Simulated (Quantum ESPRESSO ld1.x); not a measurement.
Results of a calculation; reference values are marked as such.
The fermium ion Fm6+, configuration [Rn] 5f8 (the NIST ground configuration). Code: ld1.x of Quantum ESPRESSO 7.5. Model: Dirac Kohn-Sham, PBEsol, spin-unpolarised, spherical densities, point nucleus; open shells are shared between the two j in proportion to 2j + 1.

Unscreened Slater integrals over Kohn-Sham orbitals (hartree). Large and small components are both included.

\begin{tabular}{lr}
integral & value \\ \hline
F0(5f7/2,5f7/2) & 0.92488 \\
F2(5f7/2,5f7/2) & 0.46930 \\
F4(5f7/2,5f7/2) & 0.31029 \\
F6(5f7/2,5f7/2) & 0.22931 \\
F0(5f7/2,5f5/2) & 0.93420 \\
F2(5f7/2,5f5/2) & 0.47383 \\
F4(5f7/2,5f5/2) & 0.31332 \\
G2(5f7/2,5f5/2) & 0.47299 \\
G4(5f7/2,5f5/2) & 0.31286 \\
G6(5f7/2,5f5/2) & 0.23125 \\
F0(5f7/2,6p3/2) & 0.69872 \\
F2(5f7/2,6p3/2) & 0.29798 \\
G2(5f7/2,6p3/2) & 0.16428 \\
G4(5f7/2,6p3/2) & 0.12781 \\
F0(5f7/2,6p1/2) & 0.77310 \\
G4(5f7/2,6p1/2) & 0.18237 \\
F0(5f7/2,6s1/2) & 0.81550 \\
G3(5f7/2,6s1/2) & 0.24260 \\
F0(5f5/2,5f5/2) & 0.94384 \\
F2(5f5/2,5f5/2) & 0.47882 \\
F4(5f5/2,5f5/2) & 0.31675 \\
F0(5f5/2,6p3/2) & 0.70204 \\
F2(5f5/2,6p3/2) & 0.29469 \\
G2(5f5/2,6p3/2) & 0.15690 \\
G4(5f5/2,6p3/2) & 0.12297 \\
F0(5f5/2,6p1/2) & 0.77776 \\
G2(5f5/2,6p1/2) & 0.23657 \\
F0(5f5/2,6s1/2) & 0.82107 \\
G3(5f5/2,6s1/2) & 0.23676 \\
F0(6p3/2,6p3/2) & 0.60763 \\
F2(6p3/2,6p3/2) & 0.33601 \\
F0(6p3/2,6p1/2) & 0.64562 \\
G2(6p3/2,6p1/2) & 0.32722 \\
F0(6p3/2,6s1/2) & 0.66479 \\
G1(6p3/2,6s1/2) & 0.38824 \\
F0(6p1/2,6p1/2) & 0.69665 \\
F0(6p1/2,6s1/2) & 0.72326 \\
G1(6p1/2,6s1/2) & 0.50213 \\
F0(6s1/2,6s1/2) & 0.75431 \\
\end{tabular}

Run time: the calculation behind this took 0.84 s of wall time on one thread (processor not recorded).
